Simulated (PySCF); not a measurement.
Cost against size for one kind of job: GIAO PBE0/pcSseg-1 NMR shielding, non-relativistic, gas phase (PySCF 2.14.0, density-fitted response routines); work: shieldings, ring-centre shieldings, charges and field gradients. Hardware: an Arm Neoverse N1 with one thread, on a shared host. Times come from a shared host and carry two figures at best. Peak memory is the resident size of the whole Python process, interpreter and libraries included.

```csv
species (SMILES),atoms,electrons,basis functions,SCF cycles,wall time,peak memory
C#C[C@@H]1C[C@@H]1B(N)N,17,58,181,14,?,?
C=C1C=CB(N)NC1,17,58,181,14,49 s,0.82 GiB
CC1=CCCC[Se]1,17,80,193,12,52 s,0.87 GiB
C[C@@H]1[SiH2]O[C@]1(C)CO,20,72,203,14,74 s,0.91 GiB
C[C@@]1(O[SiH3])CCOC1,20,72,203,13,65 s,0.90 GiB
CO[SiH](OC)C1CC1,20,72,203,14,?,?
CN(C)[C@@H]1CN[Si@H](O)C1,23,80,230,14,1.7 min,1.1 GiB
CC(=O)[Si@H]1C=CC[SiH2][Se]1,19,110,241,13,2.0 min,1.2 GiB
```

Estimate the withheld figures.

`C#C[C@@H]1C[C@@H]1B(N)N`: 49 s, 0.82 GiB; `CO[SiH](OC)C1CC1`: 66 s, 0.95 GiB.

Which species took longest, and how many times the shortest run?

`CC(=O)[Si@H]1C=CC[SiH2][Se]1`, at 2.0 min: about 2.4 times the shortest (49 s).
